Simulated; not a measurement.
# Nudged elastic band run: C2H7AsBF

Input:

```yaml
crystal:
  periodic: [false, false, false]
  atoms:
    - { symbol: B, position_ang: [-0.690139, 0.966892, -0.55558] }
    - { symbol: C, position_ang: [0.470526, 0.081437, -0.06877] }
    - { symbol: C, position_ang: [0.879769, -0.027297, 1.377081] }
    - { symbol: F, position_ang: [1.58879, 0.033393, -0.865388] }
    - { symbol: As, position_ang: [-0.722433, -1.525283, -0.626184] }
    - { symbol: H, position_ang: [-1.56203, 1.255385, 0.23028] }
    - { symbol: H, position_ang: [-0.687634, 1.399857, -1.681019] }
    - { symbol: H, position_ang: [1.465115, 0.863985, 1.653536] }
    - { symbol: H, position_ang: [1.50397, -0.915325, 1.558414] }
    - { symbol: H, position_ang: [-0.001459, -0.071957, 2.031897] }
    - { symbol: H, position_ang: [-1.938117, -0.63928, -0.956192] }
    - { symbol: H, position_ang: [-0.229359, -1.476907, -2.064076] }
basis:
  gaussian: { orbitals: def2-SVP }
hamiltonian:
  xc: pbe0
  dispersion: d4
neb:
  order_check: false
  images: 9
  f_tol: 0.05
  max_iterations: 46
  initial_path: idpp
  final_atoms:
    - { symbol: B, position_ang: [-0.70015482, 1.00677397, -0.58011854] }
    - { symbol: C, position_ang: [0.54066813, 0.19628489, -0.16816313] }
    - { symbol: C, position_ang: [0.8965023, -0.12309168, 1.26124405] }
    - { symbol: F, position_ang: [1.69080692, 0.45490697, -0.88066318] }
    - { symbol: As, position_ang: [-0.32583854, -1.4137823, -1.11583769] }
    - { symbol: H, position_ang: [-1.67025015, 1.01080531, 0.1380203] }
    - { symbol: H, position_ang: [-0.66883085, 1.65085797, -1.60017428] }
    - { symbol: H, position_ang: [1.38880724, 0.75729628, 1.70369596] }
    - { symbol: H, position_ang: [1.59788998, -0.9685885, 1.33386753] }
    - { symbol: H, position_ang: [-0.00140314, -0.3444534, 1.85338734] }
    - { symbol: H, position_ang: [-1.33370041, -0.54563686, -1.88806488] }
    - { symbol: H, position_ang: [-1.33749765, -1.73647266, -0.02319448] }
```

Launched with:

```bash
$ dft run input.yaml --threads 2 --pin off --max-ram 3072MiB --backend cpu --events-out ev --progress --plain --runs-dir out
```

Output, in part (warnings, iteration lines, the closing report on the highest movable image, with atoms numbered from 0):

```
NEB end point (image 0): max|allowed force component| = 7.205e-3 eV/Å (the criterion of neb.relax_end_points is 1.000e-2)
NEB end point (image 10): max|allowed force component| = 7.226e-3 eV/Å (the criterion of neb.relax_end_points is 1.000e-2)
NEB iter   1: max|band force component| = 2.380e0 eV/Å  barrier→ = 2.7278 eV  barrier← = 2.7609 eV  Δτ_max = 0.2000 Å  (295 SCF iters)
NEB iter   2: max|band force component| = 8.055e-1 eV/Å  barrier→ = 2.2344 eV  barrier← = 2.2675 eV  Δτ_max = 0.1998 Å  (265 SCF iters)
NEB iter   3: max|band force component| = 5.257e-1 eV/Å  barrier→ = 1.9348 eV  barrier← = 1.9678 eV  Δτ_max = 0.2000 Å  (267 SCF iters)
NEB iter   4: max|band force component| = 5.048e-1 eV/Å  barrier→ = 1.6074 eV  barrier← = 1.6404 eV  Δτ_max = 0.1993 Å  (266 SCF iters)
NEB iter   5: max|band force component| = 1.736e0 eV/Å  barrier→ = 1.5632 eV  barrier← = 1.5962 eV  CI = image 6  Δτ_max = 0.1992 Å  (266 SCF iters)
NEB iter   6: max|band force component| = 8.885e-1 eV/Å  barrier→ = 1.5490 eV  barrier← = 1.5820 eV  CI = image 6  Δτ_max = 0.2000 Å  (267 SCF iters)
NEB iter   7: max|band force component| = 8.350e-1 eV/Å  barrier→ = 1.4347 eV  barrier← = 1.4677 eV  CI = image 6  Δτ_max = 0.2000 Å  (266 SCF iters)
NEB iter   8: max|band force component| = 9.535e-1 eV/Å  barrier→ = 1.2930 eV  barrier← = 1.3260 eV  CI = image 6  Δτ_max = 0.2000 Å  (266 SCF iters)
NEB iter   9: max|band force component| = 1.047e0 eV/Å  barrier→ = 1.1667 eV  barrier← = 1.1997 eV  CI = image 6  Δτ_max = 0.2000 Å  (267 SCF iters)
NEB iter  10: max|band force component| = 9.438e-1 eV/Å  barrier→ = 1.0549 eV  barrier← = 1.0879 eV  CI = image 6  Δτ_max = 0.2000 Å  (268 SCF iters)
NEB iter  11: max|band force component| = 7.248e-1 eV/Å  barrier→ = 0.9656 eV  barrier← = 0.9986 eV  CI = image 6  Δτ_max = 0.2000 Å  (266 SCF iters)
NEB iter  12: max|band force component| = 6.221e-1 eV/Å  barrier→ = 0.9051 eV  barrier← = 0.9382 eV  CI = image 6  Δτ_max = 0.0807 Å  (271 SCF iters)
NEB iter  13: max|band force component| = 4.976e-1 eV/Å  barrier→ = 0.8916 eV  barrier← = 0.9246 eV  CI = image 6  Δτ_max = 0.1402 Å  (256 SCF iters)
NEB iter  14: max|band force component| = 3.319e-1 eV/Å  barrier→ = 0.8818 eV  barrier← = 0.9148 eV  CI = image 6  Δτ_max = 0.0979 Å  (276 SCF iters)
NEB iter  15: max|band force component| = 2.847e-1 eV/Å  barrier→ = 0.8801 eV  barrier← = 0.9131 eV  CI = image 6  Δτ_max = 0.0487 Å  (265 SCF iters)
NEB iter  16: max|band force component| = 1.747e-1 eV/Å  barrier→ = 0.8793 eV  barrier← = 0.9123 eV  CI = image 6  Δτ_max = 0.0281 Å  (240 SCF iters)
NEB iter  17: max|band force component| = 5.687e-2 eV/Å  barrier→ = 0.8788 eV  barrier← = 0.9118 eV  CI = image 6  Δτ_max = 0.2000 Å  (234 SCF iters)
NEB iter  18: max|band force component| = 9.327e-1 eV/Å  barrier→ = 0.8785 eV  barrier← = 0.9116 eV  CI = image 6  Δτ_max = 0.1008 Å  (252 SCF iters)
NEB iter  19: max|band force component| = 1.420e-1 eV/Å  barrier→ = 0.8785 eV  barrier← = 0.9115 eV  CI = image 6  Δτ_max = 0.1589 Å  (227 SCF iters)
NEB iter  20: max|band force component| = 2.592e-1 eV/Å  barrier→ = 0.8784 eV  barrier← = 0.9114 eV  CI = image 6  Δτ_max = 0.0775 Å  (225 SCF iters)
NEB iter  21: max|band force component| = 4.493e-2 eV/Å  barrier→ = 0.8784 eV  barrier← = 0.9114 eV  CI = image 6  Δτ_max = 0.0000 Å  (456 SCF iters)
Total energy: -66395.75900383 eV, -2439.9991387287 hartree
Atom 0 at    -0.936171     0.972540    -0.164707 Å, force     0.002123     0.002211    -0.000607 eV/Å
Atom 1 at     0.522543     0.393453    -0.097046 Å, force    -0.007917    -0.004426    -0.003326 eV/Å
Atom 2 at     1.187914    -0.195380     1.103142 Å, force     0.002754    -0.000393     0.000650 eV/Å
Atom 3 at     1.429707     0.804813    -0.997018 Å, force     0.003163     0.001239    -0.000933 eV/Å
Atom 4 at    -0.813052    -0.928495    -1.035967 Å, force    -0.001190     0.000835     0.001356 eV/Å
Atom 5 at    -1.567753     0.929120     0.868789 Å, force     0.000717    -0.000877    -0.000940 eV/Å
Atom 6 at    -1.150575     1.820979    -0.998778 Å, force    -0.002526     0.001563     0.001004 eV/Å
Atom 7 at     1.638834     0.641996     1.663458 Å, force     0.000031     0.000321    -0.000097 eV/Å
Atom 8 at     1.984241    -0.901921     0.830476 Å, force     0.000222    -0.000805     0.001047 eV/Å
Atom 9 at     0.458825    -0.683654     1.762056 Å, force    -0.000446    -0.000235     0.001638 eV/Å
Atom 10 at    -1.042763    -0.911357    -2.509739 Å, force     0.001103    -0.000651     0.001321 eV/Å
Atom 11 at    -1.634750    -1.997195    -0.390667 Å, force     0.001965     0.001219    -0.001114 eV/Å
Dipole moment:     0.105022    -0.506632     0.111292 e Å
```

The run converged. The profile has 2 maxima (images 2, 6) with wells between them (image 4): this band takes more than one step, which may be the mechanism or a detour left from its start path. A vibrational analysis at the climbing image gives one clearly imaginary mode, 527i cm⁻¹: a first-order saddle point.

Final band (atoms are numbered from 1 in the order of the input):

```
image  path coordinate (Å)  energy (eV)  height of As5 over the plane of its neighbours (Å)
    0                 0.00         0.00                                                0.91
    1                 0.97         0.07                                                0.94
    2                 1.93         0.18                                                0.96
    3                 2.90         0.12                                                1.02
    4                 3.87         0.01                                                1.03
    5                 4.83         0.17                                                0.90
    6                 5.80         0.88                                                0.01
    7                 6.28         0.37                                               -0.51
    8                 6.76         0.01                                               -0.82
    9                 7.25        -0.02                                               -0.86
   10                 7.73        -0.03                                               -0.89
```

Time of the run: 23 min on 2 CPU threads of a shared host.
